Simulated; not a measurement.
Results of a calculation; reference values are marked as such.
U II, configuration [Hg] 5f3 6p5.5 7s2 6d0.5 (fractional occupations, a model configuration). Level of theory: Dirac Kohn-Sham, BLYP, spin-unpolarised, spherical densities, finite nucleus; open shells fill j = l - 1/2 first; Fermi nuclear charge, rms radius 5.8571 fm (a radial shooting solver on a logarithmic mesh with Libxc functionals).

Unscreened Slater integrals over Kohn-Sham orbitals (eV). Large and small components are both included. Empty in this configuration: 5f7/2.

F0(6d3/2,6d3/2): 8.8778
F2(6d3/2,6d3/2): 4.6748
F0(6d3/2,7s1/2): 7.4364
G2(6d3/2,7s1/2): 2.7203
F0(6d3/2,5f5/2): 10.840
F2(6d3/2,5f5/2): 3.8278
G1(6d3/2,5f5/2): 2.5939
G3(6d3/2,5f5/2): 1.8616
F0(6d3/2,6p3/2): 10.328
F2(6d3/2,6p3/2): 4.9613
G1(6d3/2,6p3/2): 5.5991
G3(6d3/2,6p3/2): 3.4904
F0(6d3/2,5f7/2): 10.785
F2(6d3/2,5f7/2): 3.8945
G3(6d3/2,5f7/2): 1.9566
G5(6d3/2,5f7/2): 1.4446
F0(7s1/2,7s1/2): 6.6888
F0(7s1/2,5f5/2): 8.3462
G3(7s1/2,5f5/2): 0.63367
F0(7s1/2,6p3/2): 8.0885
G1(7s1/2,6p3/2): 0.98306
F0(7s1/2,5f7/2): 8.3196
G3(7s1/2,5f7/2): 0.67407
F0(5f5/2,5f5/2): 17.411
F2(5f5/2,5f5/2): 8.5106
F4(5f5/2,5f5/2): 5.4937
F0(5f5/2,6p3/2): 14.481
F2(5f5/2,6p3/2): 6.5717
G2(5f5/2,6p3/2): 4.6065
G4(5f5/2,6p3/2): 3.3545
F0(5f5/2,5f7/2): 17.169
F2(5f5/2,5f7/2): 8.3769
F4(5f5/2,5f7/2): 5.4024
G2(5f5/2,5f7/2): 8.3685
G4(5f5/2,5f7/2): 5.3980
G6(5f5/2,5f7/2): 3.9374
F0(6p3/2,6p3/2): 13.094
F2(6p3/2,6p3/2): 7.1562
F0(6p3/2,5f7/2): 14.352
F2(6p3/2,5f7/2): 6.5893
G2(6p3/2,5f7/2): 4.7293
G4(6p3/2,5f7/2): 3.4259
F0(5f7/2,5f7/2): 16.936
F2(5f7/2,5f7/2): 8.2537
F4(5f7/2,5f7/2): 5.3193
F6(5f7/2,5f7/2): 3.8784

Cost: the run behind this needed 0.3 s on one thread (processor not recorded).
